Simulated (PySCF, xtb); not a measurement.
Al(F)(Et)(OH) (C₂H₆AlFO), SMILES C[CH2][Al]([OH])[F].

GFN2-xTB (xtb) at its own geometry gives an orbital gap of 4.30 eV and a dipole moment of 2.88 D.

Geometry optimised at B3LYP-D3(BJ)/def2-SVP. Other conformers were not sampled.

Task: What does PBE/def2-TZVP in PySCF give? (Estimate from the structure and the level; the computed values follow.)

Result: gap 5.76 eV (levels -6.88 and -1.12 eV), dipole 0.80 D.
